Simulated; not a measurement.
The numbers below are computed, except where a source is named.
Species: neutral livermorium. Configuration: [Rn] 5f14 6d10 7s2 7p4 (a chosen configuration; the ground configuration is not known). Code: a radial shooting solver on a logarithmic mesh with Libxc functionals. Model: Dirac Kohn-Sham, LDA (Slater exchange, VWN5 correlation), spin-unpolarised, spherical densities, finite nucleus; open shells fill j = l - 1/2 first; Fermi nuclear charge, rms radius 6.12 fm (estimated from 0.836 A^(1/3) + 0.57 fm).

Spin-orbit splittings of the eigenvalues, e(l+1/2) - e(l-1/2), with zeta = 2 splitting/(2l+1) and mean radii in bohr:

shell,occ.,splitting (eV),zeta (eV),<r> j=l-1/2,<r> j=l+1/2
2p,6,13300,8869,0.02865,0.04281
3p,6,3237,2158,0.09195,0.1172
3d,10,526.4,210.5,0.09965,0.1063
4p,6,933.5,622.3,0.2097,0.2554
4d,10,144.4,57.76,0.2463,0.2581
4f,14,43.00,12.29,0.2369,0.2424
5p,6,275.5,183.7,0.4268,0.5147
5d,10,37.90,15.16,0.5397,0.5648
5f,14,8.545,2.442,0.6348,0.6497
6p,6,62.98,41.99,0.8899,1.108
6d,10,5.587,2.235,1.363,1.459
7p,4,6.155,4.104,2.369,3.429

The calculation behind this took 0.23 s of wall time on one thread (processor not recorded).
